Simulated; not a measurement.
Abridged output of a molecular run:

```
Functional definition: HF
1279 factors; integrals over basis functions are off by at most 7.7e-4 eV
mean field evaluation 1: about -60091.0972 eV, gradient 3.0e1 eV
mean field evaluation 2: about -60091.3230 eV, gradient 3.0e1 eV
mean field evaluation 4: about -60093.8641 eV, gradient 4.6e0 eV
mean field evaluation 8: about -60093.9340 eV, gradient 3.5e-1 eV
mean field evaluation 16: about -60093.9351 eV, gradient 1.0e-6 eV
mean field -60093.93514576 eV, -2208.4113834744 hartree, gradient 1.0e-6 eV, S^2 0.000000; 0 other end points of the search recorded, 0 dependent functions left out; unrestricted orbitals would lower it
12 core orbitals not correlated: weight in the atoms' cores, before any rotation towards them, 1.000 or more for the frozen orbitals, at most 0.000 for the correlated occupied ones
reference -60093.93514576 eV, -2208.4113834744 hartree; 16, 16 occupied and 183, 183 virtual orbitals, 1279 factors
second order -21.27498697 eV of doubles, -0.00000000 eV of singles
cycle   1  -21.05273443 eV  change    2.2e-1 eV  update   1.1e-1
cycle   2  -21.76634661 eV  change   -7.1e-1 eV  update   3.4e-2
cycle   3  -21.87660377 eV  change   -1.1e-1 eV  update   1.5e-2
cycle   4  -21.86840047 eV  change    8.2e-3 eV  update   3.9e-3
cycle   5  -21.87140873 eV  change   -3.0e-3 eV  update   1.6e-3
cycle   6  -21.87149885 eV  change   -9.0e-5 eV  update   4.6e-4
cycle   7  -21.87133823 eV  change    1.6e-4 eV  update   2.0e-4
cycle   8  -21.87136295 eV  change   -2.5e-5 eV  update   8.0e-5
cycle   9  -21.87136511 eV  change   -2.2e-6 eV  update   3.2e-5
perturbative correction -1.00081636 eV, -0.0367793229 hartree
Total energy: -60116.80732723 eV, -2209.2519206400 hartree
```

Its atoms:

Z-matrix (Å, degrees):
```
Ge
C 1 1.951
H 1 1.538 2 110.4
H 1 1.537 2 108.6 3 120.4
H 1 1.540 2 109.8 3 -119.8
C 2 1.448 1 123.4 3 -135.3
N 2 1.550 1 118.7 3 -77.8
H 2 1.090 1 116.4 3 64.3
H 6 1.083 2 150.9 1 -79.1
```

Task: Which basis set was used?
A. cc-pV(D+d)Z
B. def2-TZVPP
C. cc-pV(Q+d)Z
D. def2-SVP

Result: B. It gives 211 functions.

Task: Write the keys of the input that set method, charge and spin (a neutral closed shell needs none for the last two).

Result: 
```yaml
correlation: {method: ccsd_t}
```

Wall-clock times of runs on this molecule (9 atoms): CCSD(T)/def2-SVP single point, 8 s; CCSD(T)/def2-TZVPP single point, 2.6 min. They ran on 2 threads of Arm Neoverse V1. The hosts were shared, so the times are rough. The program was a development build.
